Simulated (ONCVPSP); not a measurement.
## Pseudopotential generation for samarium (Sm): ONCV, PBE, scalar-relativistic.

| Item | Value |
| --- | --- |
| Element | Sm |
| Generator | ONCVPSP 4.0.1 |
| Type | optimised norm-conserving Vanderbilt (ONCV) |
| Functional | PBE |
| Relativity | scalar-relativistic |
| Frozen core | [Kr] 4d10 4f5 |
| Valence charge | 11 |
| Reference configuration | 5s2 5p6 5d1 6s2 |
| Partial waves | 5s+6s: rc 2.35 bohr, ncon 3, nbas 6, qcut 4.8 1/bohr, 2 projectors; 5p: rc 2.05 bohr, ncon 4, nbas 8, qcut 8 1/bohr, 2 projectors, debl 2.3 Ha; 5d: rc 3.00 bohr, ncon 3, nbas 7, qcut 5.2 1/bohr, 2 projectors, debl 1.9 Ha |
| Local potential | polynomial inside 1.65 bohr (lpopt 3, dvloc0 0 Ha) |
| Core correction | Teter function, fcfact 1.5, rcfact 1.75 |

Q: Does the generator finish with these settings?

A: Yes, a potential is produced and its reference levels are reproduced.

Q: Estimate the cutoffs (Ha) at which the residual kinetic energy of the hardest occupied pseudo-wave falls to 1 and 0.1 mHa per electron.

A: 17 Ha and 21 Ha.

Q: Does the potential have ghost states?

A: No bound ghost flagged; no localised positive-energy state flagged.

Q: Which valence shell sets the plane-wave cutoff?

A: 5p: 17 Ha for 1 mHa per electron, against 7 Ha for 5s.

Q: Tests: 5s2 5p6 5d1 6s1; 5s2 5p6 5d1 6s0; 5s2 5p6 5d0 6s0; 5s2 5p6 5d2 6s1. Which has the largest error in its energy relative to the reference configuration, and how large is it?

A: 5s2 5p6 5d0 6s0, with -115 meV (all-electron minus pseudo) on +37.93 eV.

Cost: the ONCVPSP run behind this took 6.1 s (wall time) on one thread (processor not recorded).
